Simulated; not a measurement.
Cost and result for the atomization energy of `C#C[Si](C)(C)Cl` (13 atoms, 12 bonds).

```json
{"atom": "C1", "x (Å)": "-0.489", "y (Å)": "1.537", "z (Å)": "2.363"}
{"atom": "C2", "x (Å)": "-0.090", "y (Å)": "0.908", "z (Å)": "1.414"}
{"atom": "Si3", "x (Å)": "0.468", "y (Å)": "-0.053", "z (Å)": "-0.035"}
{"atom": "C4", "x (Å)": "-0.021", "y (Å)": "0.826", "z (Å)": "-1.594"}
{"atom": "C5", "x (Å)": "-0.194", "y (Å)": "-1.783", "z (Å)": "0.070"}
{"atom": "Cl6", "x (Å)": "2.531", "y (Å)": "-0.139", "z (Å)": "0.044"}
{"atom": "H7", "x (Å)": "-0.836", "y (Å)": "2.095", "z (Å)": "3.203"}
{"atom": "H8", "x (Å)": "-1.110", "y (Å)": "0.911", "z (Å)": "-1.653"}
{"atom": "H9", "x (Å)": "0.404", "y (Å)": "1.831", "z (Å)": "-1.618"}
{"atom": "H10", "x (Å)": "0.334", "y (Å)": "0.279", "z (Å)": "-2.470"}
{"atom": "H11", "x (Å)": "-1.287", "y (Å)": "-1.770", "z (Å)": "0.055"}
{"atom": "H12", "x (Å)": "0.159", "y (Å)": "-2.381", "z (Å)": "-0.773"}
{"atom": "H13", "x (Å)": "0.131", "y (Å)": "-2.263", "z (Å)": "0.995"}
```

The species carries charge 0 and has multiplicity 1. Geometry: relaxed with PBE0-D4/def2-TZVP. Program: an electronic-structure code. All runs use 2 threads of an AMD EPYC 7R13 on a shared host and a share of an NVIDIA H100 80 GB. Times are those of one run each, without the atoms' runs, and a repeat can differ threefold. Electronic energies, without spin–orbit coupling; frozen cores. CCSD(T)/CBS adds CCSD(T) − MP2 in def2-TZVPP to the MP2 limit, and its time is that of the two runs behind it. T1 = 0.011. B3LYP takes the VWN-RPA correlation (the form of Gaussian; ORCA's B3LYP/G).

CCSD(T)/CBS is a level of theory with its own doubt, some kJ/mol a heavy atom from the limit and from the frozen cores, so smaller differences don't rank the functionals.

| level | functions | wall time |
| --- | --- | --- |
| r2SCAN-D4/def2-TZVPP (with forces) | 306 | 2.3 s |
| PBE0-D4/def2-TZVPP | 306 | 2.3 s |
| PBE-D4/def2-TZVPP (with forces) | 306 | 2.6 s |
| B2PLYP/def2-TZVPP | 306 | 2.6 s |
| ωB97X-V/def2-TZVPP | 306 | 2.8 s |
| B3LYP-D4/def2-TZVPP (with forces) | 306 | 2.9 s |
| MP2/def2-QZVPP | 578 | 3.7 s |
| ωB97M-V/def2-TZVPP (with forces) | 306 | 3.9 s |
| CCSD(T)/def2-TZVPP | 306 | 4.5 s |
| CCSD(T)/CBS(def2) | – | 8.2 s |

What atomization energy does each give, and how far from CCSD(T)/CBS? (An estimate is asked.)

Computed: 
| level | atomization (kJ/mol) | difference from CCSD(T)/CBS | per bond |
| --- | --- | --- | --- |
| r2SCAN-D4/def2-TZVPP (with forces) | 5259.8 | 18.8 | 1.6 |
| PBE0-D4/def2-TZVPP | 5266.7 | 25.7 | 2.1 |
| PBE-D4/def2-TZVPP (with forces) | 5336.2 | 95.2 | 7.9 |
| B2PLYP/def2-TZVPP | 5189.3 | -51.7 | -4.3 |
| ωB97X-V/def2-TZVPP | 5243.1 | 2.1 | 0.2 |
| B3LYP-D4/def2-TZVPP (with forces) | 5231.3 | -9.7 | -0.8 |
| MP2/def2-QZVPP | 5289.1 | 48.1 | 4.0 |
| ωB97M-V/def2-TZVPP (with forces) | 5259.4 | 18.4 | 1.5 |
| CCSD(T)/def2-TZVPP | 5112.8 | -128.2 | -10.7 |
| CCSD(T)/CBS(def2) | 5241.0 | 0.0 | 0.0 |

From PBE to PBE0 (25 % exact exchange), in def2-TZVPP and without D4, the atomization energy moves by −65.0 kJ/mol: exact exchange takes away binding that semilocal exchange gives to molecules. In def2-TZVPP, CCSD(T) changes the Hartree–Fock value by +1164.4 kJ/mol (the triples alone add +78.8 kJ/mol) and MP2 changes it by +1265.2 kJ/mol; breaking electron pairs costs correlation energy, which Hartree–Fock lacks. The D4 term adds +52.2 kJ/mol with B3LYP and +27.9 kJ/mol with PBE0; it sums over pairs of atoms, weighted by their polarisabilities, and B3LYP, whose exchange is more repulsive, gets the larger term.
